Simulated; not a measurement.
Values are calculated unless marked as measured or tabulated.
I2+, 51 electrons, occupied as [Kr] 4d10 5s2 5p3. Code: a radial shooting solver on a logarithmic mesh with Libxc functionals. Model: Dirac Kohn-Sham, BLYP, spin-unpolarised, spherical densities, finite nucleus; open shells fill j = l - 1/2 first; Fermi nuclear charge, rms radius 4.75 fm.

Radial electron density D(r) = 4 pi r^2 rho(r):

r (bohr)  D(r) (e/bohr)
0.00372           16.65
0.005041          25.35
0.006832          36.75
0.00926           49.88
0.01255           62.08
0.01701           69.25
0.02305           68.43
0.03124           62.49
0.04234           61.81
0.05738           74.11
0.07776           88.05
0.1054            82.13
0.1428            64.97
0.1936            67.98
0.2623            73.39
0.3556            46.86
0.4819            24.71
0.6531            27.86
0.8851            22.72
1.2               10.43
1.626             5.020
2.203             2.817
2.986            0.9616
4.047            0.1473
5.484          0.007825
7.433         0.0001033

D(r) has 4 maxima, at r = 0.0192, 0.0842, 0.242, 0.696 bohr, and minima at 0.0373, 0.160, 0.510 bohr, inside which lie 2.02, 11.22, 28.96 electrons.

Timing: the run behind this took 0.14 s on one thread (processor not recorded).
